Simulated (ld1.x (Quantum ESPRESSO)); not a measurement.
## Logarithmic derivatives: Ar (Z = 18), RRKJ

* Element: argon (Ar)
* Generator: ld1.x (Quantum ESPRESSO) 7.5
* Type: norm-conserving RRKJ (Kleinman–Bylander form)
* Functional: PBE
* Relativity: scalar-relativistic
* Frozen core: [Ne]
* Valence charge: 8
* Reference configuration: 3s2 3p4 (charge +2)
* Partial waves: 3p (bound): rc 0.85 bohr; 3d channel at 0.4 Ry: rc 1.00 bohr; 3s (bound): rc 1.00 bohr
* Local potential: the s channel
* Core correction: none

The phase is arctan(r·u′/u) with u = r·R(r), unwrapped; energies in Ry, scanned from -6 to 5 Ry. A pole is an energy at which the radial function vanishes at the test radius. The pseudo phase is shifted by a multiple of π to meet the all-electron one at the reference energy, and phase errors are pseudo minus all-electron; the curves can meet again beyond the range given. Levels narrower than the energy grid can be missing from the lists of poles.

**Question.** For each channel, where are the poles, and over which energies does the pseudopotential scatter like the atom?

**Answer.**

```csv
channel,radius (bohr),reference energy (Ry),"poles, all-electron","poles, pseudo",unbroken range about the reference energy with phases within 0.05 rad,phase error 1 Ry above the reference energy (rad)
s,1.09,-3.72,none,none,below 4.3,-0.004
p,1.09,-2.60,none,none,below 1.8,-0.005
d,1.09,0.40,none,none,the whole range,+0.002
```

Phases in the s channel:

| E (Ry) | all-electron | pseudo |
| --- | --- | --- |
| -6.00 | 0.803 | 0.797 |
| -5.48 | 0.716 | 0.711 |
| -4.96 | 0.607 | 0.604 |
| -4.44 | 0.473 | 0.471 |
| -3.92 | 0.309 | 0.309 |
| -3.40 | 0.116 | 0.116 |
| -2.88 | -0.097 | -0.100 |
| -2.36 | -0.313 | -0.321 |
| -1.84 | -0.514 | -0.527 |
| -1.32 | -0.688 | -0.707 |
| -0.80 | -0.832 | -0.856 |
| -0.28 | -0.948 | -0.976 |
| 0.24 | -1.043 | -1.074 |
| 0.76 | -1.119 | -1.153 |
| 1.28 | -1.182 | -1.218 |
| 1.80 | -1.235 | -1.273 |
| 2.32 | -1.279 | -1.319 |
| 2.84 | -1.317 | -1.359 |
| 3.36 | -1.349 | -1.394 |
| 3.88 | -1.378 | -1.425 |
| 4.40 | -1.403 | -1.453 |
| 4.92 | -1.425 | -1.478 |

Run time: the calculation behind this took 1 s (wall time) on one thread (processor not recorded).
